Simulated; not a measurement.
Program: an electronic-structure code. Geometries: PBE0-D4/def2-TZVP. ΔE: electronic, gas phase. CCSD(T)/CBS is the MP2 limit (def2-TZVPP, def2-QZVPP) plus CCSD(T) − MP2 in def2-TZVPP, frozen cores. This one scheme is used for every species. DFT in def2-TZVPP. B3LYP here is the variant with VWN-RPA as its local correlation; programs differ in this. For Se outer-core shells are correlated without core-valence functions, which leaves a few kJ/mol of doubt a bond. Scalar relativity is left out up to krypton. Each species was taken in one conformer, which may not be the lowest.

Consider the formal exchange of groups at the Se–C bond: `B[Se]C=O` + `[SiH3]Cl` → `B[Se][SiH2]Cl` + `C=O`.

| level | ΔE (kJ/mol) | difference from CCSD(T)/CBS |
| --- | --- | --- |
| PBE-D4 | -42.6 | 17.7 |
| r2SCAN-D4 | -43.9 | 16.4 |
| PBE0-D4 | -53.8 | 6.5 |
| B3LYP-D4 | -49.6 | 10.7 |
| B2PLYP | -49.0 | 11.3 |
| PBE | -39.1 | 21.2 |
| r2SCAN | -43.0 | 17.3 |
| PBE0 | -50.4 | 9.9 |
| B3LYP | -43.7 | 16.6 |
| SCS-MP2/def2-TZVPP | -56.9 | 3.4 |
| CCSD(T)/CBS | -60.3 | 0 |

Largest T1 diagnostic among the species: 0.016.

From PBE to PBE0 (25 % exact exchange), in def2-TZVPP and without D4, ΔE moves by −11.3 kJ/mol. The D4 term adds −5.9 kJ/mol with B3LYP and −3.4 kJ/mol with PBE0; it sums over pairs of atoms, weighted by their polarisabilities, and B3LYP, whose exchange is more repulsive, gets the larger term.

CCSD(T)/CBS has its own doubt, a few kJ/mol and more with outer-core shells, so smaller differences from it don't rank the levels.

Wall-clock times of runs on species here (4 to 8 atoms): PBE-D4/def2-TZVPP single point (4 runs), 0.4 to 3.5 s each on 2 to 4 threads; r2SCAN-D4/def2-TZVPP single point (4 runs), 0.75 to 7.5 s each on 2 to 4 threads; PBE0-D4/def2-TZVP vibrational analysis (3 runs), 4 s to 2.1 min each on 2 threads; CCSD(T)/def2-TZVPP single point (4 runs), 1 s to 2 min each on 2 to 4 threads. The processor was Arm Neoverse V1 (where recorded). Some hosts were shared with other jobs. The program was a development build.
